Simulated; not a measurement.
Molecular dynamics of BBrFH₃

The input (input.yaml):

```yaml
crystal:
  periodic: [false, false, false]
  atoms:
    - { symbol: B, position_ang: [0.010266, -0.190212, 0.0421] }
    - { symbol: F, position_ang: [0.005789, 0.15972, 1.548389] }
    - { symbol: H, position_ang: [1.070895, 0.089439, -0.465164] }
    - { symbol: H, position_ang: [-1.072131, 0.018287, -0.453789] }
    - { symbol: Br, position_ang: [0.083636, -2.318343, 0.575193] }
    - { symbol: H, position_ang: [0.046245, -1.042091, 1.675573] }
basis:
  gaussian: { orbitals: def2-SVP }
hamiltonian:
  xc: pbe
md:
  timestep: 0.5
  n_steps: 200
  ensemble: nve
  temperature: 100.0
  initial_velocities: maxwell_boltzmann
  seed: 5721
```

Run as:

```bash
$ dft run input.yaml --threads 1 --pin off --max-ram 2048MiB --backend cpu --events-out ev --progress --plain --runs-dir out
```

It starts at the highest image of a converged band, a first-order saddle point between two minima.

Output, in part (one step line in 4, the closing report, with atoms numbered from 0):

```
md step     0: t =     0.00 fs  T =   100.0 K  F+E_penalty+E_count = -73462.92386742 eV  E_kin = 0.051704 eV  conserved = -73462.87216342 eV  (24 SCF iters)
md step     4: t =     2.00 fs  T =    66.6 K  F+E_penalty+E_count = -73462.90636422 eV  E_kin = 0.034437 eV  conserved = -73462.87192755 eV  (28 SCF iters)
md step     8: t =     4.00 fs  T =    44.6 K  F+E_penalty+E_count = -73462.89489558 eV  E_kin = 0.023046 eV  conserved = -73462.87184997 eV  (21 SCF iters)
md step    12: t =     6.00 fs  T =    65.4 K  F+E_penalty+E_count = -73462.90591318 eV  E_kin = 0.033828 eV  conserved = -73462.87208484 eV  (28 SCF iters)
md step    16: t =     8.00 fs  T =    44.6 K  F+E_penalty+E_count = -73462.89507725 eV  E_kin = 0.023065 eV  conserved = -73462.87201259 eV  (28 SCF iters)
md step    20: t =    10.00 fs  T =    17.5 K  F+E_penalty+E_count = -73462.88086119 eV  E_kin = 0.009070 eV  conserved = -73462.87179120 eV  (21 SCF iters)
md step    24: t =    12.00 fs  T =    54.9 K  F+E_penalty+E_count = -73462.90047362 eV  E_kin = 0.028370 eV  conserved = -73462.87210327 eV  (28 SCF iters)
md step    28: t =    14.00 fs  T =    53.0 K  F+E_penalty+E_count = -73462.89943529 eV  E_kin = 0.027419 eV  conserved = -73462.87201589 eV  (28 SCF iters)
md step    32: t =    16.00 fs  T =    31.8 K  F+E_penalty+E_count = -73462.88828190 eV  E_kin = 0.016444 eV  conserved = -73462.87183802 eV  (22 SCF iters)
md step    36: t =    18.00 fs  T =    58.8 K  F+E_penalty+E_count = -73462.90241478 eV  E_kin = 0.030416 eV  conserved = -73462.87199880 eV  (28 SCF iters)
md step    40: t =    20.00 fs  T =    73.3 K  F+E_penalty+E_count = -73462.91000273 eV  E_kin = 0.037898 eV  conserved = -73462.87210444 eV  (28 SCF iters)
md step    44: t =    22.00 fs  T =    45.9 K  F+E_penalty+E_count = -73462.89555466 eV  E_kin = 0.023727 eV  conserved = -73462.87182812 eV  (28 SCF iters)
md step    48: t =    24.00 fs  T =    68.6 K  F+E_penalty+E_count = -73462.90745201 eV  E_kin = 0.035460 eV  conserved = -73462.87199235 eV  (28 SCF iters)
md step    52: t =    26.00 fs  T =    92.9 K  F+E_penalty+E_count = -73462.92005902 eV  E_kin = 0.048020 eV  conserved = -73462.87203904 eV  (28 SCF iters)
md step    56: t =    28.00 fs  T =    95.4 K  F+E_penalty+E_count = -73462.92117953 eV  E_kin = 0.049332 eV  conserved = -73462.87184733 eV  (25 SCF iters)
md step    60: t =    30.00 fs  T =   146.2 K  F+E_penalty+E_count = -73462.94748127 eV  E_kin = 0.075569 eV  conserved = -73462.87191215 eV  (27 SCF iters)
md step    64: t =    32.00 fs  T =   222.0 K  F+E_penalty+E_count = -73462.98687554 eV  E_kin = 0.114792 eV  conserved = -73462.87208374 eV  (27 SCF iters)
md step    68: t =    34.00 fs  T =   267.6 K  F+E_penalty+E_count = -73463.01025897 eV  E_kin = 0.138344 eV  conserved = -73462.87191501 eV  (27 SCF iters)
md step    72: t =    36.00 fs  T =   349.8 K  F+E_penalty+E_count = -73463.05273755 eV  E_kin = 0.180857 eV  conserved = -73462.87188070 eV  (27 SCF iters)
md step    76: t =    38.00 fs  T =   479.8 K  F+E_penalty+E_count = -73463.12018860 eV  E_kin = 0.248054 eV  conserved = -73462.87213457 eV  (27 SCF iters)
md step    80: t =    40.00 fs  T =   563.0 K  F+E_penalty+E_count = -73463.16316610 eV  E_kin = 0.291083 eV  conserved = -73462.87208335 eV  (27 SCF iters)
md step    84: t =    42.00 fs  T =   614.6 K  F+E_penalty+E_count = -73463.18974625 eV  E_kin = 0.317767 eV  conserved = -73462.87197918 eV  (27 SCF iters)
md step    88: t =    44.00 fs  T =   683.1 K  F+E_penalty+E_count = -73463.22528596 eV  E_kin = 0.353216 eV  conserved = -73462.87207017 eV  (27 SCF iters)
md step    92: t =    46.00 fs  T =   740.1 K  F+E_penalty+E_count = -73463.25479547 eV  E_kin = 0.382671 eV  conserved = -73462.87212469 eV  (26 SCF iters)
md step    96: t =    48.00 fs  T =   770.5 K  F+E_penalty+E_count = -73463.27031200 eV  E_kin = 0.398376 eV  conserved = -73462.87193607 eV  (26 SCF iters)
md step   100: t =    50.00 fs  T =   829.1 K  F+E_penalty+E_count = -73463.30075426 eV  E_kin = 0.428703 eV  conserved = -73462.87205167 eV  (26 SCF iters)
md step   104: t =    52.00 fs  T =   874.8 K  F+E_penalty+E_count = -73463.32445888 eV  E_kin = 0.452320 eV  conserved = -73462.87213878 eV  (26 SCF iters)
md step   108: t =    54.00 fs  T =   872.4 K  F+E_penalty+E_count = -73463.32309038 eV  E_kin = 0.451046 eV  conserved = -73462.87204454 eV  (26 SCF iters)
md step   112: t =    56.00 fs  T =   862.5 K  F+E_penalty+E_count = -73463.31793058 eV  E_kin = 0.445939 eV  conserved = -73462.87199142 eV  (27 SCF iters)
md step   116: t =    58.00 fs  T =   865.4 K  F+E_penalty+E_count = -73463.31951163 eV  E_kin = 0.447435 eV  conserved = -73462.87207712 eV  (26 SCF iters)
md step   120: t =    60.00 fs  T =   848.3 K  F+E_penalty+E_count = -73463.31064042 eV  E_kin = 0.438616 eV  conserved = -73462.87202420 eV  (27 SCF iters)
md step   124: t =    62.00 fs  T =   827.7 K  F+E_penalty+E_count = -73463.29989002 eV  E_kin = 0.427970 eV  conserved = -73462.87191967 eV  (26 SCF iters)
md step   128: t =    64.00 fs  T =   840.7 K  F+E_penalty+E_count = -73463.30667680 eV  E_kin = 0.434697 eV  conserved = -73462.87197986 eV  (27 SCF iters)
md step   132: t =    66.00 fs  T =   868.0 K  F+E_penalty+E_count = -73463.32080195 eV  E_kin = 0.448783 eV  conserved = -73462.87201917 eV  (24 SCF iters)
md step   136: t =    68.00 fs  T =   893.8 K  F+E_penalty+E_count = -73463.33411807 eV  E_kin = 0.462136 eV  conserved = -73462.87198175 eV  (28 SCF iters)
md step   140: t =    70.00 fs  T =   932.6 K  F+E_penalty+E_count = -73463.35415784 eV  E_kin = 0.482169 eV  conserved = -73462.87198910 eV  (28 SCF iters)
md step   144: t =    72.00 fs  T =   977.5 K  F+E_penalty+E_count = -73463.37750124 eV  E_kin = 0.505410 eV  conserved = -73462.87209094 eV  (28 SCF iters)
md step   148: t =    74.00 fs  T =   992.1 K  F+E_penalty+E_count = -73463.38497528 eV  E_kin = 0.512933 eV  conserved = -73462.87204220 eV  (28 SCF iters)
md step   152: t =    76.00 fs  T =   990.5 K  F+E_penalty+E_count = -73463.38413245 eV  E_kin = 0.512123 eV  conserved = -73462.87200959 eV  (26 SCF iters)
md step   156: t =    78.00 fs  T =   992.9 K  F+E_penalty+E_count = -73463.38534763 eV  E_kin = 0.513346 eV  conserved = -73462.87200197 eV  (26 SCF iters)
md step   160: t =    80.00 fs  T =  1000.9 K  F+E_penalty+E_count = -73463.38950854 eV  E_kin = 0.517485 eV  conserved = -73462.87202318 eV  (28 SCF iters)
md step   164: t =    82.00 fs  T =  1011.3 K  F+E_penalty+E_count = -73463.39482684 eV  E_kin = 0.522887 eV  conserved = -73462.87193982 eV  (26 SCF iters)
md step   168: t =    84.00 fs  T =  1050.9 K  F+E_penalty+E_count = -73463.41533792 eV  E_kin = 0.543366 eV  conserved = -73462.87197197 eV  (25 SCF iters)
md step   172: t =    86.00 fs  T =  1106.5 K  F+E_penalty+E_count = -73463.44419964 eV  E_kin = 0.572128 eV  conserved = -73462.87207209 eV  (27 SCF iters)
md step   176: t =    88.00 fs  T =  1135.4 K  F+E_penalty+E_count = -73463.45917381 eV  E_kin = 0.587072 eV  conserved = -73462.87210198 eV  (28 SCF iters)
md step   180: t =    90.00 fs  T =  1127.3 K  F+E_penalty+E_count = -73463.45486303 eV  E_kin = 0.582840 eV  conserved = -73462.87202304 eV  (27 SCF iters)
md step   184: t =    92.00 fs  T =  1110.7 K  F+E_penalty+E_count = -73463.44634293 eV  E_kin = 0.574299 eV  conserved = -73462.87204345 eV  (28 SCF iters)
md step   188: t =    94.00 fs  T =  1084.5 K  F+E_penalty+E_count = -73463.43272078 eV  E_kin = 0.560723 eV  conserved = -73462.87199766 eV  (28 SCF iters)
md step   192: t =    96.00 fs  T =  1068.6 K  F+E_penalty+E_count = -73463.42440484 eV  E_kin = 0.552523 eV  conserved = -73462.87188216 eV  (28 SCF iters)
md step   196: t =    98.00 fs  T =  1104.9 K  F+E_penalty+E_count = -73463.44324159 eV  E_kin = 0.571277 eV  conserved = -73462.87196451 eV  (27 SCF iters)
md step   200: t =   100.00 fs  T =  1162.8 K  F+E_penalty+E_count = -73463.47330955 eV  E_kin = 0.601236 eV  conserved = -73462.87207347 eV  (24 SCF iters)
Total energy: -73463.47334180 eV, -2699.7328499804 hartree
Atom 0 at    -0.007641     0.617499     0.246935 Å, force     0.895315     0.317973    -0.532486 eV/Å
Atom 1 at    -0.030682     0.944219     1.524965 Å, force    -0.221900    -0.011422     0.306562 eV/Å
Atom 2 at     1.065575     0.717490    -0.345124 Å, force    -0.071648    -0.121839     0.206789 eV/Å
Atom 3 at    -1.003137     0.362959    -0.368785 Å, force    -0.592139    -0.194503     0.075444 eV/Å
Atom 4 at     0.089366    -2.597001     0.550254 Å, force    -0.141412     0.212077    -0.485573 eV/Å
Atom 5 at     0.407790    -3.373614     1.692219 Å, force     0.131783    -0.202286     0.429265 eV/Å
Dipole moment:     0.035371    -0.270723     0.118254 e Å
```

All steps were run. The conserved energy stayed within 0.063 meV per atom of its start (net change 0.015 meV per atom), so the integration is sound. The kinetic energy rose, since the run started high on the potential surface and went downhill. It ends in pieces (BFH2 + BrH), so much of that is their flight and rotation, not heat. A run of 0.1 ps of so small a system gives no equilibrium averages. The orbitals stay closed-shell, which can raise the energy where a bond breaks towards radicals; this wasn't checked here.

Between its relaxed ends the band would form B1–Br5, F2–H6 and break B1–F2, Br5–H6. These pairs go: B1–Br5 2.20 → 3.23 Å, F2–H6 1.21 → 4.34 Å, B1–F2 1.55 → 1.32 Å, Br5–H6 1.69 → 1.42 Å. In the last frame they stand as before the step (other bonds may differ from the relaxed reactants and products). It ends as BFH2 + BrH. Pairs count as bonded within 1.25 times the sum of covalent radii (0.12 Å more for H–H).

Last frame:

```xyz
6
Properties=species:S:1:pos:R:3
B -0.008 0.618 0.247
F -0.031 0.944 1.525
H 1.066 0.718 -0.345
H -1.003 0.363 -0.369
Br 0.089 -2.597 0.550
H 0.408 -3.374 1.692
```

Run time: 4.9 min on 1 thread of Arm Neoverse V2, on a shared host, peak memory 0.12 GiB.
